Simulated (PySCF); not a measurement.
**Spinor energies of Hs⁸⁰⁺ (hassium, charge +80)**

Start: [Ar] 3d10. Calculated with PySCF 2.14 in an uncontracted even-tempered set (14 s from 33 bohr⁻², ratio 2.8; 13 p from 43 bohr⁻², ratio 2.8; 8 d from 43 bohr⁻², ratio 2.8; 3 f from 150 bohr⁻², ratio 3): generalised Hartree-Fock with the X2C-1e Hamiltonian and a Gaussian nucleus; one run each with spin-orbit coupling (SO) switched off, then screened by Boettger's factors.

```tsv
spinor shell	electrons	ε, spin-free (eV)	ε, screened SO (eV)	weight of nominal j (screened SO)	rms radius, screened SO (bohr)
1s1/2	2	-180427.1	-180206.3	1.000	0.0116
2s1/2	2	-40972.1	-40905.7	1.000	0.0474
2p1/2	2	-33091.6	-39896.0	1.000	0.0389
2p3/2	4	-33091.6	-31041.0	1.000	0.0507
3s1/2	2	-14964.4	-14946.4	1.000	0.120
3p1/2	2	-12784.9	-14496.4	1.000	0.113
3p3/2	4	-12784.9	-12246.2	1.000	0.135
3d3/2	4	-11369.5	-11615.8	1.000	0.115
3d5/2	6	-11369.5	-11204.7	1.000	0.120
```

```
   quantity     spin-free   screened SO
E (hartree)  -35855.07844  -36116.70565
        M_J             0             0
       ⟨J²⟩         0.000         0.000
       ⟨L²⟩         0.000         0.385
       ⟨S²⟩         0.000         0.385
```

Breit and QED terms are absent; they matter most for the inner s and p1/2 levels.

Densities and radii are taken from the X2C orbitals without a picture-change correction, which distorts them close to the nucleus.

Without spin-orbit coupling the j labels of p, d and f shells carry no meaning; the spin-free column gives the mean over the occupied spinors of each nl shell.
